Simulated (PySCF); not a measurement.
# ThSe₂, singlet: computed properties

All numbers come from PySCF, PBE, basis Th Stuttgart RSC 1997 with ECP60, Se def2-SVP (scalar-relativistic core potentials, no spin–orbit coupling, density fitting).

The structure is a higher-order saddle point with 2 imaginary modes (one degenerate set).

Z-matrix (Å, degrees; charge 0 multiplicity 1):
```
Th
Se 1 2.6005
Se 1 2.6005 2 180.00
```

| Property | Result |
| --- | --- |
| Point group | D∞h |
| Bond lengths | Th–Se 2.601 Å (×2) |
| Bond angles | Se–Th–Se 180.0° |
| Dipole moment | 0.00 D |
| Principal quadrupole moments (Buckingham, traceless) about the centre of mass | -37.14, 18.57, 18.57 D Å |
| Rotational constants | 0.0156 cm⁻¹ |
| Highest occupied level | -4.67 eV |
| Zero-point energy (real modes) | 3.1 kJ/mol |
| Principal polarisabilities | 88.3, 88.3, 171.9 bohr³ |
| Lowest empty level | -4.06 eV |

Harmonic modes (masses in u: Th 232.038, Se 79.917):
```json
{"symmetry": "πu", "ω (cm⁻¹)": "65i", "IR (km/mol, summed over degenerate members)": "–", "μ (u)": "109.09", "type": "bend"}
{"symmetry": "σg+", "ω (cm⁻¹)": "245", "IR (km/mol, summed over degenerate members)": "0.0", "μ (u)": "79.92", "type": "stretch"}
{"symmetry": "σu+", "ω (cm⁻¹)": "275", "IR (km/mol, summed over degenerate members)": "75.3", "μ (u)": "109.09", "type": "stretch"}
```

In D∞h the vibrations span πu + σg+ + σu+. The σg+ mode carries no infrared intensity, as symmetry demands. With a centre of inversion only u modes can be infrared active and only g modes Raman active.

Charges (e):
| atom | Mulliken | Löwdin | polar tensor | Mayer order to Th1 |
| --- | --- | --- | --- | --- |
| Th1 | 0.36 | -0.82 | 1.97 | – |
| Se2,3 | -0.18 | 0.41 | -0.98 | 2.62 |

Mulliken populations on Th1 (electrons outside its core potential): s 4.22, p 12.44, d 11.82, f 1.16.

Outer orbital energies (eV). occupied: -15.14, -14.18, -6.47, -5.96, -5.96, -5.36, -5.36, -4.67; empty: -4.06, -3.22, -3.22, -2.73.

Stability towards spin polarisation was not tested. This need not be the most stable arrangement of these atoms. With an element this heavy the missing spin–orbit coupling can shift these numbers.

The final relaxation and frequency run took roughly 11 core-minutes on a shared host.
